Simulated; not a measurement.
Reactions of CH5B2I (`BB(C)I`).

Calculated with an electronic-structure code (gas phase, PBE0-D4/def2-TZVP geometries, no zero-point term in ΔE). CCSD(T)/CBS is the MP2 limit (def2-TZVPP, def2-QZVPP) plus CCSD(T) − MP2 in def2-TZVPP, frozen cores. This one scheme is used for every species. DFT in def2-TZVPP. B3LYP here is the variant with VWN-RPA as its local correlation; programs differ in this. No spin–orbit coupling; open shells (•) take unrestricted orbitals. def2 core potentials past Kr. For I outer-core shells are correlated without core-valence functions, which leaves a few kJ/mol of doubt a bond. Each species was taken in one conformer, which may not be the lowest. Close contacts that the SMILES don't draw, and that count in the energies: I···B 2.66 Å in `BB(C)I`.

```tsv
reaction	B3LYP-D4 (eV)	ωB97X-V (eV)	B2PLYP (eV)	CCSD(T)/CBS(def2) (eV)
`BB(C)I` + `NCCN` → `BNCCN` + `CBI`	-1.67	-1.68	-1.72	-1.65
`BB(C)I` + HCl → `BB(C)Cl` + HI	-0.11	-0.17	-0.11	-0.02
`BB(C)I` + `CC` → `BB(C)CC` + HI	0.97	0.89	1.01	1.03
`BB(C)I` + `CC(N)F` → `BNC(C)F` + `CBI`	-1.42	-1.43	-1.47	-1.41
`BB(C)I` + `C=C1C[SiH2]1` → `B[SiH]1CC1=C` + `CBI`	0.06	0.07	0.04	0.07
`BB(C)I` + `C=C([SiH3])S` → `BSC(=C)[SiH3]` + `CBI`	-1.06	-1.08	-1.10	-1.08
`BB(C)I` + H₂O → `BB(C)O` + HI	-0.39	-0.45	-0.41	-0.26
`BB(C)I` → `[BH2]`• + `C[B]I`•	4.56	4.70	4.52	4.68
`BB(C)I` + CH₃OH → `BB(C)OC` + HI	-0.46	-0.51	-0.46	-0.36
`BB(C)I` + H–F → `CB(F)I` + BH₃	-1.39	-1.46	-1.45	-1.30
```

Largest T1 diagnostic: 0.016, for `B[SiH]1CC1=C`.

Wall times of runs on species here (2 to 15 atoms): PBE0-D4/def2-TZVPP single point (24 runs), 0.15 to 4.7 s each; PBE0-D4/def2-TZVP vibrational analysis (19 runs), 0.8 s to 2.9 min each. They ran on 2 to 4 threads of various AMD EPYC, Arm Neoverse and Intel Xeon processors (where recorded). Some hosts were shared, so the times are rough. The program was a development build.
